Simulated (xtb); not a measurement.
Input for xtb:
```
$ xtb mol.xyz --gfn 1 --chrg 1 --uhf 1 --json

# file mol.xyz
5

Br    -1.18518439    -1.48795623    -1.16312035
Si     0.00000000     0.00000000    -0.00000000
Br    -1.11591421     1.92799319     0.09540675
Br     1.96640642     0.32802890    -0.99858277
Br     0.33469218    -0.76806587     2.06629637
```

Question: Predict the Mulliken charges in atom order from GFN1-xTB in xtb.

Answer: Br1 0.11, Si2 0.57, Br3 0.11, Br4 0.11, Br5 0.11. The four bromines are equal because the cation is held at a tetrahedral geometry and the hole is smeared evenly over three degenerate orbitals (occupation 1.67 each). This isn't a relaxed cation, which would be open to Jahn–Teller distortion.

Question: Predict the total energy from GFN1-xTB.

Answer: -17.0524 Eh
